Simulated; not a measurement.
Species: neutral meitnerium. Configuration: [Rn] 5f14 6d6 7s2 7d1 (a chosen configuration; the ground configuration is not known). Method: Dirac Kohn-Sham, PBE, spin-unpolarised, spherical densities, finite nucleus; open shells fill j = l - 1/2 first; Fermi nuclear charge, rms radius 6.02 fm (estimated from 0.836 A^(1/3) + 0.57 fm); computed with a radial shooting solver on a logarithmic mesh with Libxc functionals.

Radial electron density D(r) = 4 pi r^2 rho(r):

| r (bohr) | D(r) (e/bohr) |
|---|---|
| 0.002728 | 147.1 |
| 0.003253 | 162.8 |
| 0.003879 | 176.4 |
| 0.004662 | 186.9 |
| 0.00556 | 192.1 |
| 0.00663 | 191.9 |
| 0.007905 | 186.5 |
| 0.009502 | 177.0 |
| 0.01133 | 167.7 |
| 0.01351 | 162.3 |
| 0.01611 | 165.0 |
| 0.01921 | 177.2 |
| 0.02309 | 196.6 |
| 0.02754 | 213.6 |
| 0.03284 | 219.6 |
| 0.03916 | 210.3 |
| 0.04669 | 192.3 |
| 0.05612 | 181.3 |
| 0.06692 | 190.6 |
| 0.0798 | 212.3 |
| 0.09516 | 221.8 |
| 0.1135 | 201.8 |
| 0.1364 | 165.7 |
| 0.1626 | 151.7 |
| 0.1939 | 164.7 |
| 0.2313 | 170.8 |
| 0.2758 | 142.4 |
| 0.3315 | 95.57 |
| 0.3953 | 70.59 |
| 0.4713 | 68.46 |
| 0.562 | 67.28 |
| 0.6702 | 56.05 |
| 0.8056 | 40.34 |
| 0.9606 | 28.35 |
| 1.145 | 19.79 |
| 1.366 | 13.44 |
| 1.629 | 8.849 |
| 1.958 | 5.616 |
| 2.334 | 3.500 |
| 2.784 | 1.975 |
| 3.319 | 0.9482 |
| 3.99 | 0.3641 |
| 4.758 | 0.1398 |
| 5.673 | 0.08238 |
| 6.765 | 0.08977 |
| 8.067 | 0.1072 |
| 9.697 | 0.1119 |
| 11.56 | 0.09238 |
| 13.79 | 0.05465 |
| 16.44 | 0.02345 |
| 19.61 | 0.007251 |
| 23.57 | 0.001394 |
| 28.1 | 0.0001819 |

D(r) has 6 maxima, at r = 0.00602, 0.0323, 0.0929, 0.220, 0.507, 9.24 bohr, and minima at 0.0141, 0.0566, 0.160, 0.439, 5.90 bohr, inside which lie 2.22, 10.59, 30.27, 63.67, 108.10 electrons.

The calculation behind this took 0.26 s of wall time on one thread (processor not recorded).
